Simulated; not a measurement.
Reactions of AlH$_{5}$OSn (`[OH][SnH2][AlH2]`).

Gas-phase electronic energies from the program, PBE0-D4/def2-TZVP geometries. CCSD(T)/CBS is the MP2 limit (def2-TZVPP, def2-QZVPP) plus CCSD(T) − MP2 in def2-TZVPP, frozen cores. This one scheme is used for every species. Functionals use def2-TZVPP. Elements past krypton have def2 core potentials. For Sn outer-core shells are correlated without core-valence functions, which leaves a few kJ/mol of doubt a bond. One conformer a species, not always the lowest.

```tsv
reaction	MP2/CBS(def2) (kJ/mol)	B2PLYP (kJ/mol)	ωB97M-V (kJ/mol)	ωB97X-V (kJ/mol)
`[OH][SnH2][AlH2]` + `O[SiH3]` → `[OH][SnH2][O][SiH3]` + `[AlH3]`	-13	-9	-10	-13
`[OH][SnH2][AlH2]` + `B[SiH2]OC` → `CO[SiH2][BH][AlH2]` + `[OH][SnH3]`	64	58	52	52
`[OH][SnH2][AlH2]` + `NCS` → `NC[S][AlH2]` + `[OH][SnH3]`	-80	-77	-81	-78
`[OH][SnH2][AlH2]` + `CCCS` → `CCC[S][AlH2]` + `[OH][SnH3]`	-80	-77	-80	-78
`[OH][SnH2][AlH2]` + `C=C[SiH3]` → `C=C[SiH2][AlH2]` + `[OH][SnH3]`	49	43	42	37
`[OH][SnH2][AlH2]` + `C=C[SiH2]S` → `C=C[SiH2][S][AlH2]` + `[OH][SnH3]`	-92	-84	-91	-89
`[OH][SnH2][AlH2]` + CH₃NH₂ → `C[NH][SnH2][OH]` + `[AlH3]`	32	39	38	36
```

Q: Give the CCSD(T)/CBS values in the same order. (An estimate is asked.)

A: the program gave: -10, 57, -75, -75, 43, -86, 37 kJ/mol.

Largest T1 diagnostic: 0.014, for `[OH][SnH2][AlH2]`.

Wall times of runs on species here (4 to 14 atoms): PBE0-D4/def2-TZVPP single point (17 runs), 0.35 to 4.9 s each; CCSD(T)/def2-TZVPP single point (17 runs), 0.85 s to 15 min each. They ran on 2 to 4 threads of various Arm Neoverse and Intel Xeon processors (where recorded). Some hosts were shared, and the program was a development build.
